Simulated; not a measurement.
Mo III, 40 electrons, occupied as [Kr] 4d4. Calculated with a radial shooting solver on a logarithmic mesh with Libxc functionals: scalar-relativistic Kohn-Sham, r2SCAN, spin-polarised, spherical densities, finite nucleus; open shells are filled with parallel spins first (spin-orbit coupling, left out, can overturn this in heavy ions); meta-GGA in the generalised Kohn-Sham scheme; Fermi nuclear charge, rms radius 4.4091 fm.

Normalised radial functions P(r) = r R(r), r in bohr:

r         3d down    4d up  4d down
0.004018   0.0001   0.0000   0.0000
0.004603   0.0002   0.0001   0.0001
0.005274   0.0003   0.0001   0.0001
0.006042   0.0004   0.0001   0.0001
0.006922   0.0006   0.0002   0.0002
0.007931   0.0008   0.0002   0.0003
0.009086   0.0012   0.0004   0.0004
0.01033    0.0018   0.0005   0.0005
0.01183    0.0026   0.0008   0.0008
0.01355    0.0037   0.0011   0.0011
0.01553    0.0054   0.0016   0.0017
0.01779    0.0079   0.0023   0.0024
0.02038    0.0114   0.0034   0.0035
0.02335    0.0163   0.0048   0.0050
0.02676    0.0234   0.0069   0.0071
0.03065    0.0332   0.0098   0.0101
0.03512    0.0469   0.0139   0.0143
0.04024    0.0657   0.0194   0.0200
0.04573    0.0896   0.0265   0.0273
0.05239    0.1234   0.0364   0.0375
0.06002    0.1681   0.0496   0.0511
0.06877    0.2261   0.0666   0.0686
0.07879    0.3001   0.0882   0.0908
0.09026    0.3921   0.1149   0.1183
0.1034     0.5036   0.1469   0.1512
0.1185     0.6346   0.1841   0.1895
0.1357     0.7829   0.2253   0.2319
0.1555     0.9438   0.2686   0.2764
0.1768     1.0995   0.3083   0.3172
0.2025     1.2591   0.3453   0.3551
0.232      1.3990   0.3713   0.3816
0.2658     1.5049   0.3804   0.3906
0.3045     1.5619   0.3660   0.3754
0.3489     1.5584   0.3229   0.3305
0.3997     1.4896   0.2478   0.2524
0.4579     1.3597   0.1410   0.1417
0.5247     1.1805   0.0067   0.0026
0.6011     0.9702  -0.1480  -0.1570
0.6887     0.7509  -0.3130  -0.3265
0.7827     0.5557  -0.4650  -0.4819
0.8967     0.3770  -0.6091  -0.6263
1.027      0.2374  -0.7218  -0.7356
1.177      0.1370  -0.7918  -0.8012
1.348      0.0716  -0.8149  -0.8184
1.545      0.0335  -0.7926  -0.7886
1.77       0.0140  -0.7306  -0.7185
2.028      0.0051  -0.6384  -0.6198
2.323      0.0016  -0.5280  -0.5100
2.662      0.0004  -0.4117  -0.4022
3.025      0.0001  -0.3070  -0.3085
3.466      0.0000  -0.2093  -0.2197
3.971      0.0000  -0.1313  -0.1461
4.549      0.0000  -0.0748  -0.0899
5.212      0.0000  -0.0383  -0.0505
5.971      0.0000  -0.0173  -0.0256

3d down: eigenvalue -241.48 eV, 0 radial nodes, <r> = 0.415 bohr, 90 % of the charge inside 0.663 bohr. 4d up: eigenvalue -22.102 eV, 1 radial node at r = 0.528 bohr, <r> = 1.70 bohr, 90 % of the charge inside 2.66 bohr. 4d down (empty): eigenvalue -17.645 eV, 1 radial node at r = 0.526 bohr, <r> = 1.70 bohr, 90 % of the charge inside 2.70 bohr.

Timing: the run behind this took 0.17 s of wall time on one thread of Arm Neoverse V1. The host was shared, so the time is rough.
